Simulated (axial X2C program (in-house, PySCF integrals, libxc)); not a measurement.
**CfOH⁺: the levels of the configuration f9 s1**

Calculated with an in-house all-electron X2C program for linear molecules (integrals from PySCF): two-component X2C with atomic mean-field Coulomb and Gaunt terms, basis Cf dyall-v3z, O dyall-v3z, H dyall-v3z (cores contracted in-house). Orbitals come from Hartree–Fock averaged over the configuration Cf f9 s1; CI then distributes these electrons over the f, s shells of Cf.

Cf–O–H held linear, bonds 1.968 and 0.950 Å (the second held) (near the minimum of the configuration average).

Lowest levels of this model:

| Ω | energy (cm⁻¹) | g∥ | configuration |
| --- | --- | --- | --- |
| 8 | 0 | 21.54 | 100% f9 s1 |
| 7 | 846 | 18.47 | 100% f9 s1 |
| 6 | 1520 | 15.68 | 100% f9 s1 |
| 5 | 1979 | 13.06 | 100% f9 s1 |
| 4 | 2234 | 10.54 | 100% f9 s1 |
| 3 | 2338 | 8.00 | 100% f9 s1 |
| 0 | 2342 | 0.00 | 100% f9 s1 |
| 1 | 2348 | 2.72 | 100% f9 s1 |
| 2 | 2357 | 5.39 | 100% f9 s1 |
| 7 | 3078 | 17.86 | 100% f9 s1 |
| 6 | 3817 | 15.19 | 100% f9 s1 |
| 5 | 4342 | 12.56 | 100% f9 s1 |
| 4 | 4677 | 10.02 | 100% f9 s1 |
| 3 | 4866 | 7.52 | 100% f9 s1 |
| 2 | 4963 | 5.03 | 100% f9 s1 |
| 1 | 5007 | 2.52 | 100% f9 s1 |
| 0 | 5020 | 0.00 | 100% f9 s1 |
| 7 | 8421 | 18.45 | 100% f9 s1 |
| 6 | 8734 | 14.93 | 100% f9 s1 |
| 5 | 9140 | 11.56 | 100% f9 s1 |
| 4 | 9533 | 10.57 | 100% f9 s1 |
| 3 | 9566 | 9.20 | 100% f9 s1 |
| 4 | 9661 | 9.73 | 100% f9 s1 |
| 2 | 9665 | 6.38 | 100% f9 s1 |
| 5 | 9698 | 14.07 | 100% f9 s1 |
| 6 | 9703 | 16.53 | 100% f9 s1 |
| 1 | 9783 | 3.32 | 100% f9 s1 |
| 0 | 9837 | 0.00 | 100% f9 s1 |
| 3 | 10089 | 5.91 | 100% f9 s1 |
| 2 | 10464 | 3.64 | 100% f9 s1 |

g∥ is the magnitude of 2⟨Lz + ge Sz⟩ for the +Ω component.

(1) From Ω and g∥ of the lowest level, whose 2⟨Lz + ge Sz⟩ is positive, find ⟨Sz⟩ and ⟨Lz⟩ (ge = 2.0023).

Occupations of the active spinors in the lowest level by ω, shell by shell in order of energy: -7/2: 0.00; -5/2: 0.97 0.03; -3/2: 0.93 0.07; -1/2: 0.82 0.18 0.00; 1/2: 0.68 0.32 1.00; 3/2: 1.00 1.00; 5/2: 1.00 1.00; 7/2: 1.00. The leading determinant has weight 0.52 among 106.

This point took 4.9 s on 1 thread of Arm Neoverse N1 (shared host).

Dynamic correlation is missing, so gaps between terms are too wide and other configurations may lie lower; the lowest level listed is that of this model, not necessarily the ground state. At most 4 roots were kept for each Ω > 0 (twice that for Ω = 0) within 2.2 eV of the lowest, so higher up levels can be missing between those listed; levels with Ω > 0 are doubly degenerate and listed once, Ω = 0 levels singly. The molecule was held linear; bending was not examined.

## Answers

(1) Ω = ⟨Lz⟩ + ⟨Sz⟩ = 8 and ⟨Lz⟩ + ge⟨Sz⟩ = 10.770, so ⟨Sz⟩ = 2.76 and ⟨Lz⟩ = 5.24.
